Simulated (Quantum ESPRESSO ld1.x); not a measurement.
Species: neutral protactinium. Configuration: [Rn] 5f2 6d1 7s2.

All-electron calculation, scalar-relativistic Kohn-Sham, relativistic LDA (MacDonald-Vosko exchange, VWN5 correlation), spin-unpolarised, spherical densities, point nucleus. Program: ld1.x of Quantum ESPRESSO 7.5.

Energy parts (eV):
| part | energy |
|---|---|
| total | -738226.9 |
| kinetic | 861647.7 |
| electron-nucleus | -1864959.7 |
| Hartree | 275643.9 |
| exchange-correlation | -10558.7 |

Orbitals (lengths in bohr, moments of r in powers of bohr; r(max) is where P^2 peaks):
| orbital | occ. | eigenvalue (eV) | r(max) | <r^2> | <1/r> |
|---|---|---|---|---|---|
| 1s | 2 | -112200.560 | 0.0083 | 0.0002720 | 120.0 |
| 2s | 2 | -20907.641 | 0.049 | 0.004069 | 28.26 |
| 2p | 6 | -17457.431 | 0.042 | 0.003614 | 23.73 |
| 3s | 2 | -5262.122 | 0.140 | 0.02604 | 10.43 |
| 3p | 6 | -4300.603 | 0.142 | 0.02778 | 9.155 |
| 3d | 10 | -3452.500 | 0.116 | 0.02307 | 8.515 |
| 4s | 2 | -1330.179 | 0.311 | 0.1206 | 4.551 |
| 4p | 6 | -1015.513 | 0.332 | 0.1403 | 4.013 |
| 4d | 10 | -693.911 | 0.335 | 0.1532 | 3.628 |
| 4f | 14 | -349.701 | 0.290 | 0.1540 | 3.286 |
| 5s | 2 | -293.334 | 0.645 | 0.5216 | 2.045 |
| 5p | 6 | -196.316 | 0.721 | 0.6640 | 1.765 |
| 5d | 10 | -93.162 | 0.813 | 0.9355 | 1.457 |
| 5f | 2 | -2.632 | 1.11 | 3.317 | 0.8556 |
| 6s | 2 | -45.676 | 1.38 | 2.549 | 0.8715 |
| 6p | 6 | -22.474 | 1.66 | 3.925 | 0.6924 |
| 6d | 1 | -2.518 | 2.47 | 13.16 | 0.3916 |
| 7s | 2 | -4.298 | 3.54 | 19.11 | 0.3044 |
| 7p | 0 | -1.236 | 5.04 | 41.61 | 0.2054 |

The highest occupied level is 6d at -2.518 eV. Summed over all electrons, <r^2> = 106.3 bohr^2, which gives a Langevin (diamagnetic) susceptibility term of -84.2 x 10^-6 cm^3/mol. For comparison, the ionisation energy in NIST's Atomic Spectra Database is 5.9 eV (semi-empirical). In exact Kohn-Sham theory the highest level is minus the ionisation energy, but local and semilocal functionals leave it too shallow, through self-interaction and a potential that decays too fast; potentials with the right tail come closer. The density falls to 0.001 e/bohr^3 at r = 5.41 bohr.

Beside tabulated values, note that spin-unpolarised runs miss the spin-polarisation part of the exchange energy of open shells, and scalar-relativistic runs lack spin-orbit coupling.

Time and hardware: the calculation behind this took 1 s of wall time on one thread (processor not recorded).
